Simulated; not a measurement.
A set of 12 reactions (ligand exchange), with CCSD(T)/CBS values in kJ/mol:

```csv
reaction,ΔE
`[F][Al]([F])[O][SiH3]` + `CC(C)N` → `CC(C)[NH][Al]([F])[F]` + `O[SiH3]`,65.7
`O=C(S)[NH][GeH3]` + `N=CBO` → `OB/C=[N]/[GeH3]` + `NC(=O)S`,41.9
`[AlH2][CH]([AlH2])[GeH3]` + `CBN` → `CB[NH][AlH2]` + `[AlH2][CH2][GeH3]`,-41.9
`[OH][SnH]([Cl])[SiH2]F` + `O[SiH](O)O` → `O[SiH](O)O[SiH2]F` + `[OH][SnH2][Cl]`,-110.8
`B[Si](B)(C)[SiH3]` + `FC([SiH3])S` → `BSC(F)[SiH3]` + `B[SiH](C)[SiH3]`,-75.8
`[SiH3]C(Cl)Br` + `CC(N)N` → `CC(N)N[SiH3]` + `ClCBr`,-49.3
`[OH][Ge][Cl]` + `CNC` → `C[N](C)[Ge][OH]` + HCl,60.0
`C[CH2][ZnH]` + `NCF` → `FC[NH][ZnH]` + `CC`,-54.8
`NC[SiH2]O` + NH₃ → `NC[SiH2]N` + H₂O,44.6
`OP[SiH2][GaH2]` + `N#CO` → `N#C[O][GaH2]` + `OP[SiH3]`,-47.9
`F[CH2][Al]([SiH3])[SiH3]` + `O[SiH](Br)O[SiH3]` → `[SiH3]O[SiH](Br)O[SiH3]` + `F[CH2][AlH][SiH3]`,-95.4
`N[SiH2][SiH2][SeH]` + CH₃OH → `CO[SiH2][SeH]` + `N[SiH3]`,-89.1
```

Computed with an electronic-structure code on PBE0-D4/def2-TZVP structures; ΔE is electronic, products minus reactants. CCSD(T)/CBS adds triple-zeta CCSD(T) − MP2 to the extrapolated MP2 energy (def2 sets, frozen cores). This one scheme is used for every species. DFT in def2-TZVPP. B3LYP here is the variant with VWN-RPA as its local correlation; programs differ in this. Elements past krypton have def2 core potentials. For Br, Ga, Ge, Se, Sn outer-core shells are correlated without core-valence functions, which leaves a few kJ/mol of doubt a bond. Scalar relativity is left out up to krypton. One conformer a species, not always the lowest. Close contacts that the SMILES don't draw, and that count in the energies: H···Al 1.95 Å in `CB[NH][AlH2]`; H···B 1.31 Å in `B[Si](B)(C)[SiH3]`; Ga···O 2.19 Å in `OP[SiH2][GaH2]`.

(1) Give the mean, mean absolute and largest difference (level minus CCSD(T)/CBS, kJ/mol) for: PBE0-D4, B3LYP-D4, ωB97M-V, PBE, r2SCAN, PBE0, B3LYP, SCS-MP2/def2-TZVPP, CCSD/def2-TZVPP, HF/def2-QZVPP, MP2/def2-QZVPP, SCS-MP2/def2-QZVPP, MP2/CBS(def2), CCSD/CBS(def2). (An estimate is asked.)

The largest T1 diagnostic in the set is 0.015, for `N#C[O][GaH2]` (customary mark 0.02).

CCSD(T)/CBS is a level of theory with its own doubt, and the functionals carry their triple-zeta basis error, so these figures describe this set and don't rank the functionals.

## Answers

(1) The program gave:
| level | mean | mean absolute | largest |
| --- | --- | --- | --- |
| PBE0-D4 | 7.6 | 9.8 | 30.0 |
| B3LYP-D4 | -1.8 | 4.4 | -12.7 |
| ωB97M-V | 0.4 | 3.5 | 11.0 |
| PBE | 10.6 | 13.9 | 44.1 |
| r2SCAN | 3.3 | 6.3 | 26.8 |
| PBE0 | 7.4 | 9.5 | 26.3 |
| B3LYP | -2.6 | 8.1 | -20.5 |
| SCS-MP2/def2-TZVPP | -5.8 | 6.8 | -16.6 |
| CCSD/def2-TZVPP | -3.6 | 4.7 | -23.1 |
| HF/def2-QZVPP | -19.6 | 29.2 | -129.6 |
| MP2/def2-QZVPP | -1.6 | 4.3 | 15.0 |
| SCS-MP2/def2-QZVPP | -5.6 | 6.7 | -15.5 |
| MP2/CBS(def2) | -0.7 | 3.5 | 16.6 |
| CCSD/CBS(def2) | -2.5 | 3.8 | -19.0 |

Wall times of runs on species here (2 to 15 atoms): PBE0-D4/def2-TZVPP single point (48 runs), 0.2 to 5.5 s each on 2 to 4 threads, plus one NVIDIA H100 GPU for 2 of the runs; B97M-V/def2-TZVPP single point (38 runs), 0.55 to 14 s each on 2 to 4 threads; wB97M-V/def2-TZVPP single point (48 runs), 0.55 to 18 s each on 2 to 4 threads, plus one NVIDIA H100 GPU for 2 of the runs; MP2/def2-QZVPP single point (38 runs), 4.2 to 43 s each on 2 to 4 threads, plus one NVIDIA H100 GPU for 3 of the runs; PBE0-D4/def2-TZVP relaxation (48 runs), 0.65 s to 4.5 min each on 2 to 4 threads, plus one NVIDIA H100 GPU for 3 of the runs; PBE0-D4/def2-TZVP vibrational analysis (38 runs), 0.8 s to 3.6 min each on 2 to 4 threads, plus one NVIDIA H100 GPU for one of the runs. They ran on various AMD EPYC, Arm Neoverse and Intel Xeon processors (where recorded). Some hosts and some GPUs were shared, and the program was a development build.
